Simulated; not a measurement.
Abridged output of a molecular run:

```
Functional definition: HF
1410 factors; integrals over basis functions are off by at most 1.3e-3 eV
mean field evaluation 1: about -24256.8423 eV, gradient 3.9e1 eV
mean field evaluation 2: about -24257.0974 eV, gradient 3.9e1 eV
mean field evaluation 4: about -24260.2441 eV, gradient 3.9e0 eV
mean field evaluation 8: about -24260.2984 eV, gradient 3.3e-1 eV
mean field -24260.29905810 eV, -891.5495461640 hartree, gradient 8.2e-6 eV, S^2 0.000000; 0 other end points of the search recorded, 0 dependent functions left out
13 core orbitals not correlated: weight in the atoms' cores, before any rotation towards them, 1.000 or more for the frozen orbitals, at most 0.000 for the correlated occupied ones
reference -24260.29905810 eV, -891.5495461640 hartree; 15, 15 occupied and 205, 205 virtual orbitals, 1410 factors
second order -24.47258151 eV of doubles, -0.00000000 eV of singles
cycle   1  -24.73148002 eV  change   -2.6e-1 eV  update   1.1e-1
cycle   2  -25.34945949 eV  change   -6.2e-1 eV  update   3.4e-2
cycle   3  -25.50379932 eV  change   -1.5e-1 eV  update   1.9e-2
cycle   4  -25.48196819 eV  change    2.2e-2 eV  update   4.9e-3
cycle   5  -25.48158357 eV  change    3.8e-4 eV  update   2.2e-3
cycle   6  -25.48242940 eV  change   -8.5e-4 eV  update   5.6e-4
cycle   7  -25.48213768 eV  change    2.9e-4 eV  update   2.4e-4
cycle   8  -25.48204069 eV  change    9.7e-5 eV  update   7.5e-5
cycle   9  -25.48207488 eV  change   -3.4e-5 eV  update   3.6e-5
perturbative correction -0.99829683 eV, -0.0366867319 hartree
Total energy: -24286.77942982 eV, -892.5226818754 hartree
```

Its atoms:

Cartesian coordinates in Å:
```
O -0.544 2.099 1.104
C -0.412 1.095 0.287
Cl -0.597 -0.848 -2.285
O 0.212 0.088 0.576
Al 0.500 -1.501 -0.541
H -0.080 1.904 1.935
H -0.907 1.233 -0.678
H -0.244 -2.607 0.316
H 2.074 -1.463 -0.714
```

Which basis set was used?
A. cc-pV(D+d)Z
B. def2-SVP
C. def2-TZVPP
D. def2-SVPD

C. It gives 233 functions.

Write the keys of the input that set method, charge and spin (a neutral closed shell needs none for the last two).


```yaml
correlation: {method: ccsd_t}
```

Wall-clock times of runs on this molecule (9 atoms): CCSD(T)/def2-SVP single point, 2.7 s; CCSD(T)/def2-TZVPP single point, 69 s. They ran on 4 threads of AMD EPYC 7B13. The hosts were shared with other jobs. The program was a development build.
